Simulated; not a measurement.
Results of a calculation; reference values are marked as such.
Md86+, 15 electrons, occupied as [Ne] 3s2 3p3. Code: a radial shooting solver on a logarithmic mesh with Libxc functionals. Model: Dirac Kohn-Sham, PBE, spin-unpolarised, spherical densities, point nucleus; open shells are shared between the two j in proportion to 2j + 1.

Unscreened Slater integrals over Kohn-Sham orbitals (hartree). Large and small components are both included. Empty in this configuration: 3d3/2.

| integral | value |
|---|---|
| F0(3p3/2,3p3/2) | 7.0349 |
| F2(3p3/2,3p3/2) | 3.4484 |
| F0(3p3/2,3p1/2) | 7.5099 |
| G2(3p3/2,3p1/2) | 3.3177 |
| F0(3p3/2,3s1/2) | 7.2541 |
| G1(3p3/2,3s1/2) | 4.5882 |
| F0(3p3/2,2p3/2) | 9.3191 |
| F2(3p3/2,2p3/2) | 2.5190 |
| G0(3p3/2,2p3/2) | 1.0342 |
| G2(3p3/2,2p3/2) | 1.1285 |
| F0(3p3/2,3d3/2) | 7.5079 |
| F2(3p3/2,3d3/2) | 3.4590 |
| G1(3p3/2,3d3/2) | 3.3696 |
| G3(3p3/2,3d3/2) | 2.3033 |
| F0(3p1/2,3p1/2) | 8.1578 |
| F0(3p1/2,3s1/2) | 7.8005 |
| G1(3p1/2,3s1/2) | 4.6538 |
| F0(3p1/2,2p3/2) | 10.488 |
| G2(3p1/2,2p3/2) | 1.2103 |
| F0(3p1/2,3d3/2) | 8.1451 |
| G1(3p1/2,3d3/2) | 4.4500 |
| F0(3s1/2,3s1/2) | 7.5249 |
| F0(3s1/2,2p3/2) | 9.7323 |
| G1(3s1/2,2p3/2) | 1.0394 |
| F0(3s1/2,3d3/2) | 7.8088 |
| G2(3s1/2,3d3/2) | 3.0829 |
| F0(2p3/2,2p3/2) | 18.364 |
| F2(2p3/2,2p3/2) | 8.7047 |
| F0(2p3/2,3d3/2) | 10.474 |
| F2(2p3/2,3d3/2) | 3.5520 |
| G1(2p3/2,3d3/2) | 3.1770 |
| G3(2p3/2,3d3/2) | 1.8340 |
| F0(3d3/2,3d3/2) | 8.3494 |
| F2(3d3/2,3d3/2) | 4.2773 |

The calculation behind this took 0.06 s of wall time on one thread (processor not recorded).
